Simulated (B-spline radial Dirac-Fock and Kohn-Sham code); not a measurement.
Level of theory: Dirac-Fock ΔSCF + Breit + QED; a B-spline atomic structure program. Free neutral atoms.

Problem. Order these X-ray lines by photon energy, lowest first.
A. Fm Lα1
B. Np Lβ2
C. Ag Kβ3
D. Lr Lβ3
E. Es Lβ4
F. Rh Kβ1

Solution. A (16372.2 eV), B (16834.5 eV), E (20225.5 eV), F (22720.3 eV), D (24221.8 eV), C (24907.7 eV).

Values without a named source are computed, but for edge energies of neutral atoms, which are taken from tables.
